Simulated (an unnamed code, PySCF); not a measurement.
Energy difference R1 + R2 → P1, each structure at its B3LYP-D3(BJ)/def2-TZVP stationary point, reached from a drawn start (curvature not checked).
R1, H2O (SMILES O) (charge 0, multiplicity 1):
```xyz
3

O      0.000     0.000     0.390
H      0.000     0.765    -0.195
H      0.000    -0.765    -0.195
```
R2: CH2O3 (SMILES O=C(O)O), charge 0, multiplicity 1.
P1, CH4O4 (SMILES O.O=C(O)O) (charge 0, multiplicity 1, Z-matrix in Å and degrees):
```
C
O 1 1.1988
O 1 1.3394 2 126.06
H 3 0.9677 1 106.91 2 -0.29
O 1 1.3437 2 125.59 3 179.82
H 5 0.9678 1 107.10 2 1.09
H 5 2.1728 6 126.23 1 -132.05
O 7 0.9644 5 154.35 6 124.20
H 8 0.9627 7 103.82 5 43.09
```

P less R. No zero-point or thermal terms. One arrangement of each flexible species, with no search for the lowest. No counterpoise correction.

Cores are frozen in the correlated methods. CBS: X⁻³ extrapolation of the correlation energy, Hartree–Fock from the larger set.

Codes used: unnamed code (Gaussian basis) for Hartree–Fock, density functionals and correlated methods; PySCF for the D3/D4 terms. Each number belongs to the level named beside it.

The comparison value is -2.96 kcal/mol (MP2/CBS(aug-cc-pVTZ, aug-cc-pVQZ) + ΔCCSD(T)/aug-cc-pVTZ). It is a level with limits of its own, not the exact answer.

Problem. Order these levels by how close they come to the comparison value for the reaction energy, closest first: BLYP/def2-TZVPPD, r2SCAN-D4/def2-TZVPPD, B3LYP-D4/def2-TZVPPD, BHLYP/def2-TZVPPD, CAM-B3LYP/def2-TZVPPD. Give each level's value less the comparison value.

Solution. r2SCAN-D4/def2-TZVPPD (0.02 kcal/mol), B3LYP-D4/def2-TZVPPD (0.19 kcal/mol), CAM-B3LYP/def2-TZVPPD (0.56 kcal/mol), BHLYP/def2-TZVPPD (0.82 kcal/mol), BLYP/def2-TZVPPD (1.85 kcal/mol)

The unnamed code is a first-principles code.
